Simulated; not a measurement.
Ideal-gas functions of Cl2HNbOS (`[OH][Nb](=[S])([Cl])[Cl]`) at 500 K and 1 bar, from a frequency run at PBE0-D4/def2-TZVP.

Molar mass 212.89 g/mol, point group Cs (symmetry number 1), electronic degeneracy 1, moments of inertia 314.338, 358.455, 458.176 u Å². Harmonic wavenumbers (cm⁻¹, unscaled): 110, 143, 145, 163, 201, 397, 408, 456, 540, 594, 759, 3897.

Use S(trans) = R[1.5 ln M + 2.5 ln T − 1.1517]; rotational temperatures θ = 24.2544 K / I; S(rot) = R[ln(√π/σ · √(T³/θAθBθC)) + 1.5]; for each mode x = 1.438777 ν̃/T, S = R[x/(eˣ − 1) − ln(1 − e⁻ˣ)] and H = RT x/(eˣ − 1); 1 cm⁻¹ = 0.0119627 kJ/mol; R = 8.31446 J/(mol·K).

Question: By hand: the entropy, in J/(mol·K).

Answer: Translation 186.5. Rotation: θ = 0.0772, 0.0677, 0.0529 K, giving 128.8. Vibration, mode by mode: 17.91, 15.76, 15.64, 14.68, 12.98, 7.65, 7.44, 6.63, 5.44, 4.80, 3.30, 0.00, in all 112.2. Electronic 0.0. Sum 427.5 J/(mol·K).

Question: By hand: H − E and G − E in kJ/mol, counted from the electronic energy.

Answer: Zero-point energy ½ × 7813 × 0.0119627 = 46.7; thermal vibration 27.4; translation, rotation and pV give 4 RT = 16.6. H − E = 90.7 kJ/mol, and G − E = 90.7 − 500 × 427.5/1000 = -123.0 kJ/mol.

Vibration gives 26 % of the entropy, 49.3 J/(mol·K) of it from the modes under 150 cm⁻¹: soft modes count most, and the harmonic formula is weakest for them. The sum counts one conformer and one mirror image; others add a mixing term.

Wall-clock times of runs on this molecule (6 atoms): PBE0-D4/def2-TZVP relaxation, 18 s; PBE0-D4/def2-TZVP vibrational analysis, 1.8 min. They ran on 4 threads of Arm Neoverse V2. The hosts were shared, and the program was a development build.
